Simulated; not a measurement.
C₃H₁₂B₈⁻, that is nido-7,8,9-C3B8H12 with one electron more. The state is a doublet with charge -1. Geometry PBE-D4/def2-SVP, that of the neutral singlet; atoms count from 1.

Cartesian coordinates in Å:
```
C -0.745 0.999 0.988
C 0.883 -1.006 0.859
B -0.767 -0.541 -1.283
B -0.539 -1.593 0.144
B -1.658 -0.215 0.233
B 0.637 0.602 -1.325
C -0.409 -0.423 1.416
B -0.951 1.115 -0.688
B 1.714 0.198 0.068
B 0.553 1.628 0.160
B 0.848 -1.101 -0.831
H -1.340 1.611 1.678
H 1.400 -1.765 1.461
H -1.324 -0.928 -2.281
H -0.906 -2.722 0.345
H -2.824 -0.360 0.497
H 1.060 1.014 -2.379
H -0.724 -0.743 2.419
H -1.645 1.990 -1.143
H 2.918 0.203 -0.043
H 0.801 2.810 0.124
H 1.530 -1.920 -1.394
H 1.489 1.146 0.976
```

The highest occupied level of the charge -1 doublet lies above zero (up to 2.28 eV). By energy differences it is unbound by 0.72 eV (vertical, to the charge 0 singlet, at PBE0-D4/def2-TZVP) and held by the finite basis.

(1) Estimate the Mulliken populations from the PBE0/def2-TZVP orbitals of the program.

(2) Where does the spin sit?

(3) And the Mayer bond orders between bonded heavy atoms (over 0.3)?

## Answers

(1) 
```tsv
atom	charge (e)	spin (α − β)
C1	-0.09	0.07
C2	-0.09	0.07
B3	-0.34	0.06
B4	0.01	0.02
B5	0.01	0.02
B6	-0.17	0.08
C7	-0.20	0.14
B8	0.03	0.16
B9	-0.22	0.01
B10	-0.22	0.01
B11	0.03	0.16
H12	0.05	0.03
H13	0.05	0.03
H14	-0.01	0.00
H15	0.01	-0.01
H16	0.01	-0.01
H17	-0.02	0.00
H18	0.08	0.03
H19	0.00	-0.02
H20	-0.02	0.01
H21	-0.02	0.01
H22	0.00	-0.02
H23	0.10	0.14
```
Mulliken values and Mayer orders depend strongly on the basis.

(2) Summed by element: C 0.28, B 0.53, H 0.19, of 1 unpaired in all. Largest on single atoms: B11 0.16, B8 0.16, C7 0.14.

(3) C1–B5 0.50 (1.70 Å); C1–C7 0.96 (1.52 Å); C1–B8 0.54 (1.69 Å); C1–B10 0.83 (1.66 Å); C2–B4 0.50 (1.70 Å); C2–C7 0.96 (1.52 Å); C2–B9 0.83 (1.66 Å); C2–B11 0.54 (1.69 Å); B3–B4 0.61 (1.79 Å); B3–B5 0.61 (1.79 Å); B3–B6 0.59 (1.81 Å); B3–B8 0.64 (1.77 Å); B3–B11 0.64 (1.77 Å); B4–B5 0.62 (1.78 Å); B4–C7 0.49 (1.73 Å); B4–B11 0.54 (1.77 Å); B5–C7 0.49 (1.73 Å); B5–B8 0.54 (1.77 Å); B6–B8 0.62 (1.79 Å); B6–B9 0.62 (1.81 Å); B6–B10 0.62 (1.81 Å); B6–B11 0.62 (1.79 Å); B8–B10 0.37 (1.80 Å); B9–B10 0.54 (1.84 Å); B9–B11 0.37 (1.80 Å).
